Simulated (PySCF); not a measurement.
**RuCp(CO)2(SCN) in a uniform electric field**

Compound: RuCp(CO)2(SCN), C₈H₅NO₂RuS (singlet state).
Structure used (PBE0-D3(BJ)/def2-SVP), in Å, numbered top down from 1:
```
atom  x, y, z in Å
Ru1   -0.071    0.450   -0.511
C2     0.772   -0.742    1.187
C3    -0.597   -1.097    1.052
C4    -1.397    0.059    1.265
C5    -0.507    1.150    1.547
C6     0.827    0.659    1.503
H7     1.616   -1.420    1.074
H8    -0.959   -2.085    0.772
H9    -2.484    0.101    1.237
H10   -0.802    2.174    1.773
H11    1.729    1.238    1.695
C12    1.479    0.740   -1.514
O13    2.446    0.916   -2.094
C14   -0.944    1.848   -1.391
O15   -1.484    2.731   -1.879
S16   -0.819   -1.087   -2.207
C17    0.217   -2.364   -1.851
N18    0.921   -3.255   -1.581
```

Level: PBE0/def2-SVPD (PySCF); nuclei fixed, core orbitals frozen in the response. Permanent dipole (-1.329, 4.349, 5.266) D (1 au = 2.5417 D). Static polarisability (au):

```
x   132.74 -12.60  -3.22
y   -12.60 156.02   1.15
z    -3.22   1.15 153.11
```

Only the terms in μ and α are kept: μ(F) = μ + αF and ΔE = −μ·F − ½ F·αF.

Task: What do fields of 0.154 V/Å (0.003 au) along the six axis directions do?

Result: 
| field along | induced x (D) | induced y (D) | induced z (D) | total size (D) | −μ·F (kJ/mol) | −½F·αF (kJ/mol) |
| --- | --- | --- | --- | --- | --- | --- |
| +x | 1.012 | -0.096 | -0.025 | 6.757 | +4.118 | -1.568 |
| −x | -1.012 | 0.096 | 0.025 | 7.296 | -4.118 | -1.568 |
| +y | -0.096 | 1.190 | 0.009 | 7.780 | -13.477 | -1.843 |
| −y | 0.096 | -1.190 | -0.009 | 6.256 | +13.477 | -1.843 |
| +z | -0.025 | 0.009 | 1.168 | 7.887 | -16.319 | -1.809 |
| −z | 0.025 | -0.009 | -1.168 | 6.110 | +16.319 | -1.809 |

Task: For the field (0.0006, 0.0012, 0.0024) au, what is the induced dipole, and what angle does it make with the field?

Result: αF = (0.144, 0.464, 0.933) D, at 4.7° to the field. The polarisability along this direction, F·αF/F², is 149.94 au, against a mean of 147.29 au.

Task: Which field along μ doubles the dipole in that direction (linear response)?

Result: The polarisability along the dipole is 158.53 au, so F = 2.7374 au / 158.53 au = 0.0173 au = 0.89 V/Å; higher-order terms are ignored.

Task: What field makes μF equal to kT at 298 K?

Result: kT = 0.9437 × 10⁻³ Eh, so F = 0.000345 au = 1.77 MV/cm.

Task: A unit point charge sits 15 Å away. Estimate the induction energy −αe²/2R⁴ with the mean polarisability, treating the molecule as a point.

Result: R = 28.35 bohr, so the energy is −147.3/(2 × 28.35⁴) Eh = -0.3 kJ/mol. The charge–dipole term at its most favourable orientation, −μe/R², is -8.94 kJ/mol.

Geometry: PBE0-D3(BJ)/def2-SVP; no solvent, vibrations or thermal averaging. Atoms past krypton carry effective core potentials; spin–orbit coupling is left out.

Time and hardware: the TDDFT PBE0/def2-SVPD run behind this (18 atoms in its input) took 8.2 min on one thread of Intel Xeon at 2.5 GHz, with a peak memory of 1.6 GiB. The host was shared with other jobs, which can slow a run.
